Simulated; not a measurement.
Co(Cp)2 (C10H10Co), SMILES [Co+2].c1cc[cH-]c1.c1cc[cH-]c1 (of its parts, which are bonded in the computed structure), neutral, multiplicity 2. Atoms are numbered in the order given.

```xyz
21

Co     0.0000     0.0000     0.0019
C      1.7212     0.9655    -0.7183
C      1.7561    -0.3712    -1.1604
C      1.6871    -1.2008     0.0016
C      1.7561    -0.3719     1.1641
C      1.7213     0.9651     0.7228
H      1.7050     1.8527    -1.3499
H      1.7411    -0.7123    -2.1938
H      1.6605    -2.2901     0.0013
H      1.7410    -0.7136     2.1974
H      1.7050     1.8519     1.3549
C     -1.7212    -0.9655    -0.7183
C     -1.7561     0.3712    -1.1604
C     -1.6871     1.2008     0.0016
C     -1.7561     0.3719     1.1641
C     -1.7213    -0.9651     0.7228
H     -1.7050    -1.8527    -1.3499
H     -1.7411     0.7123    -2.1938
H     -1.6605     2.2901     0.0013
H     -1.7410     0.7136     2.1974
H     -1.7050    -1.8519     1.3549
```
Charge 0, spin multiplicity 2.

Coordinates come from a PBE0-D3(BJ)/def2-SVP optimisation. The multiplicity is an assumed one; no other spin state was optimised. The isomer is the one that the SMILES or the coordinates give; other isomers of the formula were not compared.

Two levels are set side by side: PBE-D3(BJ)/def2-SVP and PBE0-D3(BJ)/def2-SVP. Each level has its own optimised geometry; the coordinates shown are those of the second. Differences are taken from unrounded values.

```json
[
 {"quantity": "mean bond length (Å)", "PBE0-D3(BJ)": "1.541"},
 {"quantity": "bond Co1–C2 (Å)", "PBE0-D3(BJ)": "2.101"},
 {"quantity": "bond Co1–C3 (Å)", "PBE0-D3(BJ)": "2.138"},
 {"quantity": "bond Co1–C4 (Å)", "PBE0-D3(BJ)": "2.071"},
 {"quantity": "bond Co1–C5 (Å)", "PBE0-D3(BJ)": "2.138"},
 {"quantity": "bond Co1–C6 (Å)", "PBE0-D3(BJ)": "2.101"},
 {"quantity": "bond Co1–C12 (Å)", "PBE0-D3(BJ)": "2.101"},
 {"quantity": "bond Co1–C13 (Å)", "PBE0-D3(BJ)": "2.138"},
 {"quantity": "bond Co1–C14 (Å)", "PBE0-D3(BJ)": "2.071"},
 {"quantity": "bond Co1–C15 (Å)", "PBE0-D3(BJ)": "2.138"},
 {"quantity": "bond Co1–C16 (Å)", "PBE0-D3(BJ)": "2.101"},
 {"quantity": "bond C2–C3 (Å)", "PBE0-D3(BJ)": "1.408"},
 {"quantity": "bond C2–C6 (Å)", "PBE0-D3(BJ)": "1.441"},
 {"quantity": "bond C3–C4 (Å)", "PBE0-D3(BJ)": "1.429"},
 {"quantity": "bond C4–C5 (Å)", "PBE0-D3(BJ)": "1.429"},
 {"quantity": "bond C5–C6 (Å)", "PBE0-D3(BJ)": "1.408"},
 {"quantity": "bond C12–C13 (Å)", "PBE0-D3(BJ)": "1.408"}
]
```

Task: What does PBE-D3(BJ) give, and how far is it from PBE0-D3(BJ)? (An estimate is asked for; the answer gives what the named calculation found.)

Result: 
| quantity | PBE-D3(BJ) | PBE-D3(BJ) minus PBE0-D3(BJ) |
|---|---|---|
| mean bond length (Å) | 1.545 | 0.004 |
| bond Co1–C2 (Å) | 2.090 | -0.011 |
| bond Co1–C3 (Å) | 2.133 | -0.006 |
| bond Co1–C4 (Å) | 2.064 | -0.007 |
| bond Co1–C5 (Å) | 2.133 | -0.006 |
| bond Co1–C6 (Å) | 2.090 | -0.011 |
| bond Co1–C12 (Å) | 2.090 | -0.011 |
| bond Co1–C13 (Å) | 2.133 | -0.006 |
| bond Co1–C14 (Å) | 2.064 | -0.007 |
| bond Co1–C15 (Å) | 2.133 | -0.006 |
| bond Co1–C16 (Å) | 2.090 | -0.011 |
| bond C2–C3 (Å) | 1.421 | 0.013 |
| bond C2–C6 (Å) | 1.455 | 0.013 |
| bond C3–C4 (Å) | 1.442 | 0.013 |
| bond C4–C5 (Å) | 1.442 | 0.013 |
| bond C5–C6 (Å) | 1.421 | 0.013 |
| bond C12–C13 (Å) | 1.421 | 0.013 |

On these quantities the two levels nearly agree.
